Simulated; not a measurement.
Born–Oppenheimer molecular dynamics of CH₅NO₂Si₂ (11 atoms, charge 0, multiplicity 1). It starts from a relaxed structure.

The calculation used RKS PBE-D4/STO-3G.

```yaml
ensemble: NVT, Nosé–Hoover chain
time_step: 0.5 fs
steps_asked: 400
set_temperature: 500 K
thermostat: time constant 20 fs, chain length 1
seed: 124634
```

Frames 10 fs apart, positions in Å, forces in eV/Å.

Velocities at 50 fs (Å/ps):

```
N 0.10 -6.72 -15.90
C 3.88 8.51 9.79
O 3.33 4.37 7.90
Si -2.43 -1.94 -0.20
O -4.27 3.48 -8.49
Si 1.55 -2.74 2.61
H -33.01 -8.97 5.00
H 26.34 -9.93 -4.85
H 11.57 -0.55 47.75
H 1.33 -7.05 -11.72
H -14.34 24.31 10.71
```

```xyz
11
Properties=species:S:1:pos:R:3:forces:R:3 time_fs=50 energy_less_start_eV=0.840 T=704
N 0.913 -2.196 1.038 0.38 0.42 -0.72
C 0.493 -1.008 0.606 -0.28 -0.74 0.06
O -0.703 -0.340 1.058 -0.17 0.11 0.13
Si -1.040 0.688 -0.389 -2.82 0.29 -0.77
O -1.541 2.410 -0.033 0.51 -3.20 -0.77
Si 1.034 -0.091 -0.939 1.32 0.03 -1.32
H 0.140 -2.536 1.687 -0.45 -0.16 0.98
H -2.328 0.057 -0.979 1.54 0.67 0.35
H -0.618 2.455 0.392 1.13 1.94 1.15
H 2.247 0.738 -0.657 -0.76 -0.20 -0.29
H 1.326 -0.951 -2.175 -0.40 0.84 1.18
11
Properties=species:S:1:pos:R:3:forces:R:3 time_fs=60 energy_less_start_eV=0.864 T=835
N 0.874 -2.253 0.895 0.43 1.50 0.22
C 0.529 -0.965 0.690 -0.40 -1.17 -1.39
O -0.674 -0.289 1.145 -0.04 0.04 -0.18
Si -1.067 0.689 -0.385 1.13 0.16 0.53
O -1.520 2.370 -0.106 -1.19 -1.15 -1.26
Si 1.049 -0.103 -0.909 -0.19 0.76 -1.72
H 0.198 -2.550 1.656 -0.79 -0.75 0.95
H -2.147 -0.049 -1.180 0.59 1.08 0.86
H -1.058 2.841 0.674 0.83 -0.75 0.45
H 2.225 0.792 -0.823 -0.38 -0.23 0.04
H 1.158 -0.886 -2.226 -0.01 0.51 1.50
11
Properties=species:S:1:pos:R:3:forces:R:3 time_fs=70 energy_less_start_eV=0.932 T=704
N 0.820 -2.267 0.821 1.64 0.76 -0.46
C 0.522 -0.986 0.682 -1.05 0.06 -0.64
O -0.647 -0.236 1.218 0.09 -0.13 -0.89
Si -1.041 0.702 -0.352 2.84 -1.46 1.23
O -1.512 2.286 -0.200 -0.65 2.19 1.42
Si 1.046 -0.076 -0.898 -1.71 0.63 0.38
H 0.299 -2.711 1.607 -1.35 -0.50 1.29
H -2.096 0.229 -1.150 -1.19 -1.07 -0.76
H -1.375 2.598 0.791 0.25 -0.32 -0.89
H 2.131 0.844 -0.922 0.84 0.43 0.18
H 1.082 -0.967 -2.001 0.28 -0.60 -0.86
11
Properties=species:S:1:pos:R:3:forces:R:3 time_fs=80 energy_less_start_eV=0.938 T=577
N 0.804 -2.280 0.812 0.21 1.39 -0.51
C 0.448 -1.004 0.629 0.96 -0.26 -0.18
O -0.617 -0.195 1.240 -0.19 -0.54 -0.54
Si -0.973 0.667 -0.312 -0.70 0.28 -0.41
O -1.541 2.286 -0.253 0.41 0.35 2.64
Si 1.020 -0.037 -0.901 0.37 0.30 0.75
H 0.115 -2.655 1.509 -0.94 -0.76 1.38
H -2.084 0.097 -1.027 -0.34 -0.90 -0.33
H -1.406 2.374 0.812 -0.27 0.82 -1.45
H 2.182 0.814 -0.849 0.31 0.25 0.24
H 1.187 -1.006 -1.887 0.18 -0.93 -1.61
11
Properties=species:S:1:pos:R:3:forces:R:3 time_fs=90 energy_less_start_eV=1.043 T=356
N 0.751 -2.272 0.845 0.80 0.42 -1.03
C 0.426 -1.020 0.576 0.51 -0.02 0.39
O -0.593 -0.188 1.232 0.50 -0.69 0.11
Si -0.951 0.636 -0.296 -2.78 1.12 -0.08
O -1.561 2.300 -0.240 -0.13 0.01 0.80
Si 1.022 -0.017 -0.920 2.36 -0.52 -0.84
H 0.073 -2.596 1.570 -1.03 -0.58 1.57
H -1.931 -0.401 -0.895 0.47 1.67 0.21
H -1.446 2.772 0.726 0.25 -1.66 -1.43
H 2.238 0.791 -0.597 -0.72 -0.34 -0.20
H 1.297 -0.889 -2.101 -0.22 0.60 0.51
11
Properties=species:S:1:pos:R:3:forces:R:3 time_fs=100 energy_less_start_eV=0.737 T=509
N 0.687 -2.285 0.896 1.67 0.20 -1.28
C 0.439 -1.034 0.554 0.20 -0.87 0.04
O -0.550 -0.215 1.225 -0.11 0.33 -0.16
Si -0.986 0.662 -0.277 -0.52 -0.80 -1.53
O -1.590 2.268 -0.249 0.68 0.78 2.62
Si 1.067 -0.014 -0.946 0.00 0.10 -0.56
H 0.157 -2.476 1.774 -1.23 -0.31 1.40
H -2.030 -0.189 -0.985 0.62 0.85 0.53
H -1.162 2.599 0.704 -0.86 -0.33 -2.05
H 2.181 0.810 -0.411 -0.34 -0.32 -0.50
H 1.336 -0.600 -2.337 -0.10 0.38 1.50
11
Properties=species:S:1:pos:R:3:forces:R:3 time_fs=110 energy_less_start_eV=0.751 T=403
N 0.672 -2.321 0.964 1.39 0.62 -1.34
C 0.458 -1.078 0.536 0.27 -0.13 -0.25
O -0.514 -0.228 1.209 -0.46 0.23 -0.86
Si -1.019 0.682 -0.294 2.32 -0.54 -0.17
O -1.618 2.243 -0.216 1.41 2.45 2.53
Si 1.091 -0.004 -0.958 -1.69 -0.21 0.50
H 0.063 -2.333 1.816 -1.16 -0.53 1.49
H -2.135 0.205 -1.007 -1.00 -1.33 -0.63
H -0.944 2.719 0.501 -1.45 -0.59 -1.59
H 2.162 0.821 -0.482 0.44 0.40 0.25
H 1.459 -0.472 -2.290 -0.06 -0.38 0.08
11
Properties=species:S:1:pos:R:3:forces:R:3 time_fs=120 energy_less_start_eV=0.637 T=424
N 0.685 -2.338 1.033 1.65 0.79 -2.31
C 0.481 -1.118 0.516 -0.41 0.47 0.89
O -0.505 -0.228 1.150 -0.41 -0.35 -0.50
Si -1.016 0.677 -0.337 1.58 1.26 0.46
O -1.633 2.280 -0.125 0.37 0.83 0.18
Si 1.077 0.008 -0.949 -1.17 -0.59 1.27
H -0.063 -2.440 1.753 -1.22 -0.02 1.48
H -2.145 0.036 -0.944 -0.60 -0.36 -0.25
H -0.909 3.037 0.097 -0.53 -1.87 -0.24
H 2.138 0.872 -0.530 0.45 0.49 0.32
H 1.508 -0.625 -2.128 0.29 -0.67 -1.31
11
Properties=species:S:1:pos:R:3:forces:R:3 time_fs=130 energy_less_start_eV=0.742 T=285
N 0.717 -2.329 1.049 1.35 0.93 -1.83
C 0.477 -1.109 0.547 0.31 0.46 -0.34
O -0.523 -0.243 1.075 -0.97 0.00 1.36
Si -0.993 0.696 -0.376 -1.91 -0.87 -0.17
O -1.655 2.307 -0.043 2.16 -0.88 -0.65
Si 1.057 -0.007 -0.931 0.97 -0.78 0.19
H -0.039 -2.419 1.766 -1.19 -0.25 1.47
H -2.138 -0.191 -0.846 0.74 1.02 0.03
H -0.708 2.766 -0.213 -1.20 0.44 0.47
H 2.092 0.968 -0.502 -0.28 -0.45 -0.29
H 1.466 -0.798 -2.093 0.02 0.38 -0.22
11
Properties=species:S:1:pos:R:3:forces:R:3 time_fs=140 energy_less_start_eV=0.491 T=518
N 0.759 -2.283 1.032 1.63 0.92 -1.50
C 0.479 -1.061 0.566 -0.35 -0.60 0.17
O -0.593 -0.259 1.068 -0.54 0.14 0.63
Si -0.997 0.711 -0.407 -0.81 -0.71 -0.30
O -1.609 2.270 0.009 0.31 0.29 -0.27
Si 1.055 -0.053 -0.913 1.33 0.40 -1.86
H 0.118 -2.377 1.851 -1.32 -0.36 1.41
H -2.178 -0.049 -0.996 0.83 0.73 0.41
H -0.857 2.959 -0.223 -0.23 -0.57 0.26
H 2.102 0.965 -0.571 -0.52 -0.70 -0.12
H 1.426 -0.689 -2.248 -0.32 0.45 1.17
11
Properties=species:S:1:pos:R:3:forces:R:3 time_fs=150 energy_less_start_eV=0.584 T=472
N 0.834 -2.212 1.022 1.39 0.35 -1.07
C 0.446 -1.026 0.588 -0.72 -0.24 0.10
O -0.694 -0.269 1.096 0.32 -0.12 -1.05
Si -1.003 0.720 -0.436 1.72 0.27 0.86
O -1.555 2.227 0.050 -1.68 0.04 0.41
Si 1.066 -0.090 -0.926 -0.48 0.75 -0.98
H 0.208 -2.421 1.827 -1.23 -0.55 1.55
H -2.158 0.272 -1.138 -0.81 -0.84 -0.38
H -0.954 3.018 -0.060 1.35 0.40 -0.11
H 2.143 0.814 -0.591 0.22 0.21 0.12
H 1.349 -0.613 -2.280 -0.07 -0.28 0.54
11
Properties=species:S:1:pos:R:3:forces:R:3 time_fs=160 energy_less_start_eV=0.535 T=560
N 0.925 -2.147 1.042 0.17 1.26 -1.25
C 0.365 -1.006 0.615 1.46 -0.82 -0.69
O -0.787 -0.286 1.071 0.14 -0.20 -0.93
Si -0.985 0.720 -0.457 0.09 -0.18 0.98
O -1.542 2.239 0.106 -0.58 -0.48 -0.55
Si 1.068 -0.098 -0.955 -1.75 0.07 1.70
H 0.279 -2.511 1.776 -1.06 -0.66 1.65
H -2.108 0.230 -1.177 -0.80 -0.63 -0.55
H -0.635 2.663 0.163 1.16 1.51 0.63
H 2.188 0.684 -0.591 0.93 0.75 0.03
H 1.274 -0.857 -2.128 0.23 -0.62 -1.02
```

Of the whole run (200 fs, mean temperature of the second half 492 K): The conserved energy stayed within 0.8 meV per atom of its start (net change 0.22 meV per atom), so the integration is sound. A run of 0.2 ps of so small a system gives no equilibrium averages. Limits of this set-up: minimal basis.

Run time: 19 min on 1 thread of Arm Neoverse V1, on a shared host, peak memory 0.1 GiB.
